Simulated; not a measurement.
Reactions of `[SiH3][SnH2][Cl]`.

Computed with an electronic-structure code on PBE0-D4/def2-TZVP structures; ΔE is electronic, products minus reactants. CCSD(T)/CBS is the MP2 limit (def2-TZVPP, def2-QZVPP) plus CCSD(T) − MP2 in def2-TZVPP, frozen cores. Elements past krypton have def2 core potentials. For As, Sn outer-core shells are correlated without core-valence functions, which leaves a few kJ/mol of doubt a bond. Scalar relativity is left out up to krypton. Each species was taken in one conformer, which may not be the lowest.

Problem. Order these by ΔE at CCSD(T)/CBS, lowest first. (Estimate.)
A. `[SiH3][SnH2][Cl]` + `C=CN([SiH3])C(C)(C)C` → `C=[CH][SnH2][Cl]` + `CC(C)(C)N([SiH3])[SiH3]`
B. `[SiH3][SnH2][Cl]` + `C#CB(C)F` → `C#[C][SnH2][Cl]` + `CB(F)[SiH3]`
C. `[SiH3][SnH2][Cl]` + `[SiH3]C[AsH2]` → `[SiH3]C[AsH][SiH3]` + `[Cl][SnH3]`
D. `[SiH3][SnH2][Cl]` + `CSCF` → `CSC(F)[SiH3]` + `[Cl][SnH3]`

Solution. A (-12.7 kcal/mol), C (+1.6 kcal/mol), D (+12.2 kcal/mol), B (+21.3 kcal/mol).

Largest T1 diagnostic: 0.013, for `C#CB(C)F`.

Wall times of runs on species here: PBE0-D4/def2-TZVP vibrational analysis (7 runs), 15 s to 3.5 min each. They ran on 2 to 4 threads of Arm Neoverse V1 or Intel Xeon Platinum 8488C (where recorded). Some shared hosts; development build.
